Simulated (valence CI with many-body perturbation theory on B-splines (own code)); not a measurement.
Bh42+: calculated level list

Method: configuration interaction combined with many-body perturbation theory (CI+MBPT): five valence electrons over a frozen Dirac-Fock core [Kr] 4d10 4f14, radial functions for each j: 9 s, 9 p, 8 d, 6 f, 3 g, 1 h, with the one-electron correlation potential Σ1 (screened to all orders), the two-electron term Σ2, the three-electron term Σ3, Breit, model QED; selected single and double excitations, second order for the rest (own B-spline code, finite nucleus).

The last digits are not significant, and no measured levels were compared; by estimate large intervals hold to a few tenths of a per cent, small ones and those within an open d or f shell to about a per cent. The list stops below the first excitations out of the core. The start configuration was taken from a lighter ion of the sequence.

Levels 1 to 9 of 9, with energies above the lowest level, (5s^2 5p1/2^2 5p3/2) J=3/2. "Leading %" is the weight of the configuration and term that name the level; weights of strongly mixed levels are sums over their largest components and can fall short. In the jj column 3d3/2^4 stands for four electrons in 3d with j = 3/2.

```json
{"No.": "1", "Configuration": "5s2 5p3", "Term": "2P°", "J": "3/2", "E (cm⁻¹)": "0", "Leading %": "49", "Leading jj": "5s^2 5p1/2^2 5p3/2 (100 %)", "Second component": "27 % 5s2 5p3 2D°"}
{"No.": "2", "Configuration": "5s2 5p2 5d", "Term": "2D", "J": "3/2", "E (cm⁻¹)": "1234200", "Leading %": "42", "Leading jj": "5s^2 5p1/2^2 5d3/2 (100 %)", "Second component": "33 % 5s2 5p2 5d 4F"}
{"No.": "3", "Configuration": "5s2 5p3", "Term": "4S°", "J": "3/2", "E (cm⁻¹)": "1535700", "Leading %": "55", "Leading jj": "5s^2 5p1/2 5p3/2^2 (100 %)", "Second component": "44 % 5s2 5p3 2D°"}
{"No.": "4", "Configuration": "5s2 5p2 5d", "Term": "2D", "J": "5/2", "E (cm⁻¹)": "1551900", "Leading %": "35", "Leading jj": "5s^2 5p1/2^2 5d5/2 (99 %)", "Second component": "19 % 5s2 5p2 5d 4D"}
{"No.": "5", "Configuration": "5s2 5p3", "Term": "2D°", "J": "5/2", "E (cm⁻¹)": "1569100", "Leading %": "100", "Leading jj": "5s^2 5p1/2 5p3/2^2 (100 %)", "Second component": ""}
{"No.": "6", "Configuration": "5s2 5p3", "Term": "2P°", "J": "1/2", "E (cm⁻¹)": "1614600", "Leading %": "99", "Leading jj": "5s^2 5p1/2 5p3/2^2 (99 %)", "Second component": ""}
{"No.": "7", "Configuration": "5s 5p4", "Term": "4P", "J": "5/2", "E (cm⁻¹)": "2351100", "Leading %": "68", "Leading jj": "5s 5p1/2^2 5p3/2^2 (97 %)", "Second component": "30 % 5s 5p4 2D"}
{"No.": "8", "Configuration": "5s 5p4", "Term": "2S", "J": "1/2", "E (cm⁻¹)": "2449300", "Leading %": "62", "Leading jj": "5s 5p1/2^2 5p3/2^2 (96 %)", "Second component": "25 % 5s 5p4 4P"}
{"No.": "9", "Configuration": "5s 5p4", "Term": "2P", "J": "3/2", "E (cm⁻¹)": "2456600", "Leading %": "48", "Leading jj": "5s 5p1/2^2 5p3/2^2 (94 %)", "Second component": "33 % 5s 5p4 2D"}
```

The ionisation energy to 5s2 5p2 3P_0 of the next ion comes out as 1645.5 eV. All 9 levels together are meant to be complete up to 2612700 cm⁻¹.

Timing: the calculation behind this took 1.9 min of wall time on one thread of Arm Neoverse V2. The host was shared with other jobs, which can slow a run.
